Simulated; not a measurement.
Ar3+, configuration [He] 2s2 2p5.5 3s2 3p3 4s0.5 (fractional occupations, a model configuration). All-electron calculation, non-relativistic Kohn-Sham, r2SCAN, spin-polarised, spherical densities, point nucleus; open shells are filled with parallel spins first; meta-GGA in the generalised Kohn-Sham scheme. Program: a radial shooting solver on a logarithmic mesh with Libxc functionals.

Local quantities along the radius. ELF = 1/(1 + alpha^2) is the electron localisation function; alpha = (tau - tau_W)/tau_unif compares the Pauli kinetic energy density with that of the uniform gas (summed over spins).

```
   r/bohr * ELF (the largest magnitude, 1, reaches the edge; | marks zero)
 0.005321 |                                                      *
 0.006873 |                                                      *
 0.008878 |                                                      *
  0.01156 |                                                      *
  0.01493 |                                                      *
  0.01929 |                                                      *
  0.02512 |                                                      *
  0.03245 |                                                      *
  0.04191 |                                                      *
  0.05458 |                                                     *
   0.0705 |                                                  *
  0.09107 |                                     *
   0.1186 |                 *
   0.1532 |            *
   0.1979 |                        *
   0.2577 |                                        *
   0.3328 |                                              *
   0.4299 |                                           *
   0.5598 |                    *
   0.7231 |     *
   0.9341 |                            *
    1.207 |                                               *
    1.571 |                                            *
     2.03 |                  *
    2.622 |    *
    3.414 |                           *
     4.41 |                                                  *
    5.697 |                                                     *
    7.418 |                                                      *
```

On this mesh the ELF has minima near r = 0.15, 0.72, 2.6 bohr, which separate the shells, and maxima near 0.33 (0.85), 1.4 (0.88).

The run behind this took 0.13 s of wall time on one thread of AMD EPYC 7R43. The host was shared, so the time is rough.
